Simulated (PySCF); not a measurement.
## Computed structure and properties of [Y(CN)4]−

System: [Y(CN)4]− (singlet); start: template (Td). Method: PySCF 2.14.0, RKS PBE0, Y def2-SVP with ECP28, C def2-SVP, N def2-SVP; non-relativistic Hamiltonian with scalar-relativistic core potentials where named; density fitting; no spin-orbit coupling.

Input of the relaxation:

```python
mol = gto.M(atom='''
Y      0.00000    -0.00000     0.00000
C      1.38220     1.38220     1.38220
N      2.05770     2.05770     2.05770
C     -1.38220    -1.38220     1.38220
N     -2.05770    -2.05770     2.05770
C      1.38220    -1.38220    -1.38220
N      2.05770    -2.05770    -2.05770
C     -1.38220     1.38220    -1.38220
N     -2.05770     2.05770    -2.05770''',
    basis={'Y': 'def2-SVP', 'C': 'def2-SVP', 'N': 'def2-SVP'},
    ecp={'Y': 'def2-SVP'},
    charge=-1, spin=0)
mf = dft.RKS(mol, xc='PBE0')
mf.grids.atom_grid = (50, 194)
mf = mf.density_fit()  # fitting sets: Y def2-universal-JKFIT, C def2-universal-JKFIT, N def2-universal-JKFIT
mf.conv_tol = 1e-08; mf.max_cycle = 55
mf.kernel(dm0)  # dm0: converged density of the start geometry
# quasi-Newton relaxation in Cartesian coordinates to a largest gradient under 0.00045 Eh/bohr, steps kept in the point group
```

Run from Python with OMP_NUM_THREADS=4; the lines above give its settings. Where DIIS fails, smearing, a level shift and second-order steps follow.
It took 70 s on 4 threads of AMD EPYC (Zen 3) (shared host), from the converged density of the start.

Course of the relaxation:

```csv
step,energy above end (eV),largest force component within the symmetry (eV/Å)
0,0.0045,0.218
1,0.0034,0.261
2,0.0003,0.034
3,0.0000,0.008
4,0.0000,0.002
```

Relaxed geometry (Td):

```xyz
9

Y     0.0000    0.0000    0.0000
C     1.3763    1.3763    1.3763
N     2.0501    2.0501    2.0501
C    -1.3763   -1.3763    1.3763
N    -2.0501   -2.0501    2.0501
C     1.3763   -1.3763   -1.3763
N     2.0501   -2.0501   -2.0501
C    -1.3763    1.3763   -1.3763
N    -2.0501    2.0501   -2.0501
```

| contact | Å |
| --- | --- |
| Y1–C2 (CN) | 2.384 |
| Y1–C4 (CN) | 2.384 |
| Y1–C6 (CN) | 2.384 |
| Y1–C8 (CN) | 2.384 |

On the finer grid (75, 302):

| Property | Result |
| --- | --- |
| HOMO | -6.10 eV |
| LUMO | 1.17 eV |
| Dipole about the centre of mass | 0.00 D |
| Set of Mulliken populations of Y1 outside the core potential | s 2.33, p 6.34, d 1.06, f 0.07 |
| D3(BJ) dispersion energy (not in the energies) | -0.224 eV |

| atom | Mulliken (e) | Löwdin (e) | spin (e) |
| --- | --- | --- | --- |
| Y1 | 1.20 | 0.27 | 0.00 |
| C2 | -0.36 | -0.22 | 0.00 |
| N3 | -0.19 | -0.10 | 0.00 |
| C4 | -0.36 | -0.22 | 0.00 |
| N5 | -0.19 | -0.10 | 0.00 |
| C6 | -0.36 | -0.22 | 0.00 |
| N7 | -0.19 | -0.10 | 0.00 |
| C8 | -0.36 | -0.22 | 0.00 |
| N9 | -0.19 | -0.10 | 0.00 |

On the grid (50, 194), as all that follows. Harmonic modes: a minimum within the noise of the softest modes; lowest 50 cm⁻¹ (negative: unstable), highest 2283 cm⁻¹, zero-point energy 0.766 eV.

Taking off one CN (charge -1, singlet; the rest: singlet) in vacuum, both parts rigid, costs 4.91 eV; the small basis without counterpoise inflates it.

Rigid scan of CN along the line from its metal, all other atoms held (where the atom bridges, its other bond changes as well):

```csv
distance to C2 (Å),energy (eV)
2.08,0.592
2.18,0.230
2.28,0.050
2.38,0.000
2.48,0.040
2.58,0.142
2.78,0.455
3.08,1.023
3.48,1.750
3.98,2.477
```

One start shape was tried, so this needn't be the lowest isomer.
